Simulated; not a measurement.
Results of a calculation; reference values are marked as such.
Polarisability of the radium ion Ra+, [Rn] 7s1, at imaginary frequency. Level of theory: scalar-relativistic Kohn-Sham, LDA (Slater exchange, VWN5 correlation), spin-polarised, spherical densities, finite nucleus; open shells are filled with parallel spins first (spin-orbit coupling, left out, can overturn this in heavy ions); Fermi nuclear charge, rms radius 5.7211 fm (a radial shooting solver on a logarithmic mesh with Libxc functionals). Response by self-consistent Sternheimer equations with the Hartree and adiabatic LDA kernel, the relativistic mass of each level held fixed and spin-orbit coupling left out.

| w (hartree) | alpha1(iw) (bohr^3) | alpha2(iw) (bohr^5) |
|---|---|---|
| 0.00266 | 94.54 | 2665 |
| 0.0143 | 93.43 | 2545 |
| 0.0360 | 87.79 | 2062 |
| 0.0697 | 73.90 | 1380 |
| 0.118 | 54.29 | 878.7 |
| 0.186 | 36.68 | 571.7 |
| 0.280 | 24.69 | 370.3 |
| 0.413 | 17.08 | 233.6 |
| 0.605 | 11.83 | 142.7 |
| 0.892 | 7.818 | 83.39 |
| 1.35 | 4.763 | 45.17 |
| 2.12 | 2.633 | 21.73 |
| 3.59 | 1.273 | 8.762 |
| 6.94 | 0.4729 | 2.668 |
| 17.5 | 0.1086 | 0.4641 |

Static values: alpha1 = 94.58 bohr^3 (14.02 angstrom^3; uncoupled 127.4), alpha2 = 2670 bohr^5, alpha3 = 29820 bohr^7. C6 = 1055, C8 = 103100, triple-dipole C9 = 67050 atomic units. One-pole (London) frequency 4 C6 / (3 alpha1^2) = 0.157 hartree, against 0.301 for minus the highest occupied eigenvalue.

Run time: the calculation behind this needed 1.7 s of wall time on one thread (processor not recorded).
